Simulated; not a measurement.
One step, two centres

Four-centre ligand exchange, with the central atom changed down its group and all else kept; in the first member these bonds form or tighten: B–H, H–N; these break or loosen: B–N, H–H.

Gas-phase electronic energies, without zero-point energy, by CCSD(T) at an estimated basis limit (MP2 extrapolated from triple and quadruple zeta, plus CCSD(T) − MP2 in triple zeta); the program, def2-TZVPP and QZVPP, frozen cores, on PBE0-D4/def2-TZVP structures. Extrapolation: Hartree–Fock as exp(−7.88 √X), correlation as X^−2.97. All energies, in kcal/mol, count from the separated reactants, without counterpoise correction; the start and end structures are the complexes reached by relaxing down from the saddle, and deeper ones may exist. Brackets give SMILES, or, where every atom is bracketed, only which atoms are joined. Steps whose reference was doubtful or whose search ended elsewhere are left out.

| reactants | products | start structure | saddle | end structure | saddle by PBE0-D4/TZ |
| --- | --- | --- | --- | --- | --- |
| C₂H₈BN ([BH2][N]([CH3])[CH3]) + H₂ | C₂H₇N (CNC) + BH₃, still joined by a dative B–N bond | -0.92 | 40.34 | -4.16 | 34.23 |
| C₂H₈AlN ([CH3][N]([CH3])[AlH2]) + H₂ | C₂H₇N (CNC) + AlH₃, still joined by a dative Al–N bond | -0.63 | ? | -15.41 | 15.37 |

(1) What is the height of the saddle for C₂H₈AlN ([CH3][N]([CH3])[AlH2]) + H₂? (To be estimated.)

(2) How do the PBE0-D4 saddles lie against the coupled-cluster estimate?

The T1 diagnostic stays at or below 0.013.

For scale, one of the runs: CCSD(T)/def2-TZVPP, 275 basis functions, launched by `dft run in.yaml --threads 4 --pin off --events-out ev --progress --plain --max-ram 9574MiB`. Time: 3.2 min of wall clock on 4 CPU threads of an Arm Neoverse V1; the host was shared. Peak host memory: 7.4 GiB.

Results:

(1) Computed: 20.13 kcal/mol relative to the separated reactants, the lower of the two; above its start structure the barrier is 20.13 − (-0.63) ≈ 20.76 kcal/mol.

(2) Both lower, by 4.76 to 6.10 kcal/mol.
